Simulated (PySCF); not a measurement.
C4H9 (SMILES [CH2-]C(C)C), charge -1, singlet, at a GFN2-xTB geometry (in this run its highest filled SCF level lies above zero, so its values depend strongly on the basis, on diffuse functions most of all). Base run: DF-M062X/6-311++G** (PySCF).

Input for PySCF:
```python
from pyscf import gto, scf, dft
import numpy

mol = gto.M(
    atom='''
C     0.003607    0.072759    0.358527
H     0.014130   -0.024556    1.491846
C     0.001972    1.489052   -0.212949
H    -0.878369    2.022651    0.264792
H     0.894098    2.017892    0.247925
C     1.242518   -0.686502   -0.130181
H     1.272518   -0.673301   -1.219109
H     2.148534   -0.203547    0.235865
H     1.247660   -1.730211    0.209644
C    -1.248439   -0.679813   -0.106477
H    -1.299085   -0.666395   -1.194638
H    -1.252717   -1.723497    0.233437
H    -2.144719   -0.192018    0.276719
''',
    basis='6-311++g**',
    charge=-1,
    spin=0,
    verbose=4,
)
print('smallest overlap eigenvalue', numpy.linalg.eigvalsh(mol.intor('int1e_ovlp'))[0])

mf = dft.RKS(mol)
mf.xc = 'm062x'
mf = mf.density_fit(auxbasis='def2-universal-jkfit')
mf.kernel()
mf.analyze()
```

Variants of this job, named by their change (the threshold rows call `scf.addons.remove_linear_dep_(mf, threshold=t, lindep=t)`, so `lindep`, which decides whether the removal is switched on at all, takes the same value):

```
change                               ΔE vs base (µEh)  basis functions  orbitals kept  SCF cycles        outcome
-----------------------------------  ----------------  ---------------  -------------  ----------  -------------
base                                              0.0              151            151          12      converged
remove_linear_dep_ threshold = 1e-6               0.0              151            151          12      converged
remove_linear_dep_ threshold = 1e-8               0.0              151            151          12      converged
remove_linear_dep_ threshold = 1e-5               0.0              151            151          12      converged
remove_linear_dep_ threshold = 1e-3                 -              151              -          50  not converged
remove_linear_dep_ threshold = 1e-4                 -              151              -          50  not converged
remove_linear_dep_ threshold = 1e-2                 -              151              -          50  not converged
cart = on                                       -1237              155            155          12      converged
```
